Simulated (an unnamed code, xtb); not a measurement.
System: GaF₂ (charge 0, doublet). SMILES: [Ga]([F])[F]

Atoms: Ga1, F2, F3. Bonds: Ga1-F2, Ga1-F3.

Optimised bond lengths (Å) and angles (degrees) at several levels: GFN1-xTB with xtb; PBE/def2-TZVP with the unnamed code; PBE0/def2-TZVP with the unnamed code.

| coordinate | GFN1-xTB | PBE/def2-TZVP | PBE0/def2-TZVP |
|---|---|---|---|
| Ga1-F2 | 1.791 | … | 1.756 |
| F2-Ga1-F3 | 105.4 | … | 116.8 |

### Question
Complete the blanks.

### Answer

- Ga1-F2, PBE/def2-TZVP: 1.783
- F2-Ga1-F3, PBE/def2-TZVP: 118.1
